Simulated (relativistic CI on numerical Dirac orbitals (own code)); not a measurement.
**Slater and spin-orbit integrals, Md12+**

Computed by Dirac-Coulomb-Breit CI, KLI orbitals optimised for each configuration, model QED (radiative potential, 1s self-energy scaled to tabulated hydrogen-like ionisation energies), unscaled Slater integrals (own radial code, finite nucleus).

Slater integrals F^k, G^k are unscaled and averaged over j, outside the closed core [Xe] 4f14 5d10 6s2; ζ comes from projecting the Hamiltonian with its Breit term on Σ l·s of the shell.

- 5f7 6p2: F^2(5f,5f) = 117450, F^4(5f,5f) = 78686, F^6(5f,5f) = 58572, ζ(5f) = 6097.3, F^2(6p,6p) = 85158, F^2(5f,6p) = 78295, G^2(5f,6p) = 41344, G^4(5f,6p) = 33042, ζ(6p) = 142460 cm⁻¹; <r>(5f) = 0.8699, <r^2>(5f) = 0.8693, <r>(6p) = 1.264, <r^2>(6p) = 1.776 (bohr units).
- 5f8 7s: F^2(5f,5f) = 117270, F^4(5f,5f) = 78575, F^6(5f,5f) = 58492, ζ(5f) = 5810.4, G^3(5f,7s) = 8978 cm⁻¹; <r>(5f) = 0.8721, <r^2>(5f) = 0.8734, <r>(7s) = 1.978, <r^2>(7s) = 4.32 (bohr units).

Averages of the first 2 configurations, taken without configuration mixing, which lowers the lowest level and can move excited configurations by several eV; other configurations of the list can lie among them:

```json
{"Configuration": "5f7 6p2", "Parity": "odd", "States": "51480", "Average energy above the lowest level (eV)": "51.2"}
{"Configuration": "5f8 7s", "Parity": "even", "States": "6006", "Average energy above the lowest level (eV)": "123.4"}
```

Timing: the calculation behind this took 20 s on one thread (processor not recorded).
